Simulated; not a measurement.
Reactions of CH$_{3}$BClF, SMILES `FCBCl`.

Calculated with an electronic-structure code (gas phase, PBE0-D4/def2-TZVP geometries, no zero-point term in ΔE). CBS: MP2 limit from def2 TZ/QZ plus the TZ coupled-cluster correction, frozen cores. This one scheme is used for every species. DFT in def2-TZVPP. def2 core potentials past Kr. For Br, Ga, I, Se outer-core shells are correlated without core-valence functions, which leaves a few kJ/mol of doubt a bond. Scalar relativity is left out up to krypton. Each species was taken in one conformer, which may not be the lowest. Close contacts that the SMILES don't draw, and that count in the energies: I···B 2.66 Å in `BB(C)I`.

```
                                                                reaction  ωB97M-V (kcal/mol)
               `FCBCl` + `[SiH3][SeH]` → `[SiH3][Se]BCl` + fluoromethane               -16.0
                                 `FCBCl` + fluoromethane → `FCBCF` + HCl                20.9
                             `FCBCl` + `NCC1CO1` → `NB(Cl)CF` + `CC1CO1`               -48.5
                         `FCBCl` + `CO[SiH2]SC` → `CS[SiH2]BCl` + `COCF`                37.2
                                 `FCBCl` + HBr → `ClBBr` + fluoromethane               -17.8
`FCBCl` + `[CH3][Al]([GaH2])[Br]` → `FC[B](Cl)[GaH2]` + `[CH3][AlH][Br]`                 7.1
                                 `FCBCl` + `BB(C)I` → `BB(C)BCl` + `FCI`                34.3
                              `FCBCl` + CH₃NH₂ → `CNBCl` + fluoromethane               -35.2
                    `FCBCl` + acetic acid → `CC(=O)OBCl` + fluoromethane               -24.1
                               `FCBCl` + `COB(C)S` → `CBCF` + `COB(S)Cl`                 2.5
```

Task: Give the CCSD(T)/CBS values in the same order. (An estimate is asked.)

Result: the program gave: -18.6, 21.7, -48.2, 36.3, -19.5, 7.3, 34.3, -35.8, -25.2, 3.0 kcal/mol.

Largest T1 diagnostic: 0.015, for `CC(=O)O`.

Wall times of runs on species here (2 to 13 atoms): PBE0-D4/def2-TZVPP single point (27 runs), 0.2 to 12 s each on 2 to 4 threads, plus one NVIDIA H100 GPU for one of the runs; PBE0-D4/def2-TZVP vibrational analysis (23 runs), 1.5 s to 5.1 min each on 2 to 4 threads, plus one NVIDIA H100 GPU for 2 of the runs. They ran on various AMD EPYC, Arm Neoverse and Intel Xeon processors (where recorded). Some hosts and some GPUs were shared with other jobs. The program was a development build.
